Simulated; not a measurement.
**Telling isomers of C3H10AlB apart by their spectra**

These gas-phase data were calculated for one isomer of C3H10AlB at PBE0-D3(BJ)/pcseg-1 (harmonic, unscaled wavenumbers; equilibrium rotational constants with average atomic masses):

* rotational constants: 5.344, 2.229, 1.884 GHz
* all wavenumbers above 1500 cm⁻¹: 3145, 3143, 3131, 3112, 3106, 3050, 3035, 3032, 1937, 1929
* dipole moment: 0.61 D (PBE0/def2-SVPD)

Candidates:

(1) `CB(C)[CH2][AlH2]`, a singlet
(2) `CCB[CH2][AlH2]`, a singlet

Problem. Which structure fits?

Solution. Candidate (1). No mode falls between 2350 and 2900 cm⁻¹, where the B–H stretch of (2) would stand.

The same quantities for all candidates:

```
     rotational constants (GHz)                                 wavenumbers above 1500 cm⁻¹  dipole (D)  E above the lowest, PBE0-D3(BJ)/pcseg-1 (kcal/mol)
(1)         5.344, 2.229, 1.884  3145, 3143, 3131, 3112, 3106, 3050, 3035, 3032, 1937, 1929        0.61                                                 0.0
(2)          6.516, 2.01, 1.794  3143, 3137, 3136, 3052, 3051, 3046, 3017, 2573, 1944, 1934        0.72                                                12.6
```

Each candidate is one conformer. Programs: an electronic-structure code.

Timing: 6 timed runs behind this (inputs of 15 atoms) took 6 s to 3.6 min of wall time each (median 93 s), on 2 threads of Arm Neoverse V2. Launch command: `dft run input.yaml --threads 2 --pin off --max-ram 4350MiB --events-out events.jsonl --progress --plain --runs-dir runs`. The hosts were shared, and the program was a development build.
